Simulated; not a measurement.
`[OH][AlH][C]#CS`. Total charge 0; spin multiplicity 1.

Cartesian coordinates in Å:
```
O -1.0848 1.6913 1.7250
Al 0.2966 0.7561 1.4416
C 0.4093 -0.3037 -0.1278
C 0.4876 -0.9880 -1.1342
S 0.7262 -1.9689 -2.4681
H -1.8304 1.7194 1.1278
H 1.4447 0.8082 2.5105
H -0.4491 -1.7143 -3.0748
```

Question: What are the harmonic wavenumbers in cm⁻¹ at PBE0-D4/def2-TZVP (finite differences of forces, unscaled)? (Estimate.)

Answer: the program gave: 76, 94, 134, 221, 372, 377, 413, 418, 509, 614, 687, 847, 899, 977, 1991, 2178, 2670, 3960.

Question: Is this a minimum?

Answer: Yes, all 18 modes are real.

Question: Give the ideal-gas thermochemistry at 298.15 K and 1 bar (rigid rotor, harmonic oscillator; point group Cs, symmetry number 1).

Answer: Zero-point energy 104.3 kJ/mol; H(298) − E = 126.4 kJ/mol; entropy 357.1 J/(mol·K), of which translation 166.5, rotation 114.7, vibration 75.8; G(298) − E = 19.9 kJ/mol. Modes under 100 cm⁻¹ are hindered rotations or soft bends, so the harmonic entropy is rough.

Wall-clock times of runs on this molecule (8 atoms): PBE0-D4/def2-TZVP relaxation, 36 s; PBE0-D4/def2-TZVP vibrational analysis, 2.7 min. They ran on 2 threads of Arm Neoverse V1. The hosts were shared, so the times are rough. The program was a development build.
